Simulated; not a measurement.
Species: the niobium ion Nb2+. Configuration: [Ar] 3d10 4s2 4p5.75 4d3 4f0.25 (fractional occupations, a model configuration).

All-electron calculation, non-relativistic Kohn-Sham, r2SCAN, spin-polarised, spherical densities, point nucleus; open shells are filled with parallel spins first (spin-orbit coupling, left out, can overturn this in heavy ions); meta-GGA in the generalised Kohn-Sham scheme; relativity is left out, which matters for an element this heavy. Program: a radial shooting solver on a logarithmic mesh with Libxc functionals.

Energy parts (hartree):
| part | energy |
|---|---|
| total | -3754.34094 |
| kinetic | 3752.58191 |
| electron-nucleus | -8912.88474 |
| Hartree | 1522.51858 |
| exchange-correlation | -116.55669 |

Orbitals (lengths in bohr, moments of r in powers of bohr):
orbital  occ.  eigenvalue (hartree)   <1/r>      <r^4>
1s up       1             -676.9428   40.48  8.718e-06
1s down     1             -676.9416   40.48  8.718e-06
2s up       1             -94.23657   9.121   0.001665
2s down     1             -94.21768   9.122   0.001665
2p up       3             -86.54794   9.097   0.001125
2p down     3             -86.53361   9.098   0.001124
3s up       1             -16.47460   3.149    0.08604
3s down     1             -16.46804   3.148    0.08597
3p up       3             -13.52899   3.048    0.09081
3p down     3             -13.51969   3.046    0.09064
3d up       5              -8.17667   2.855    0.09891
3d down     5              -8.15989   2.855    0.09833
4s up       1              -2.86984   1.133      3.820
4s down     1              -2.76636   1.144      3.729
4p up       3              -2.05048   1.022      5.840
4p down  2.75              -1.93694   1.035      5.656
4d up       3              -0.81963  0.7451      24.17
4d down     0              -0.68146  0.7570      25.13
4f up    0.25              -0.18797  0.1822       3326

The highest occupied level is 4f up at -5.115 eV. The configuration is held as typed, so some empty levels lie below it. Virial ratio -V/T = 2.00047. The electron density at the nucleus is 4.799e+04 e/bohr^3. Spin moment in Bohr magnetons: 3.5. The spin density at the nucleus is -1.610 e/bohr^3 (1s -0.067, 2s -0.463, 3s 0.463, 4s -1.543).

Run time: the run behind this took 0.16 s of wall time on one thread (processor not recorded).
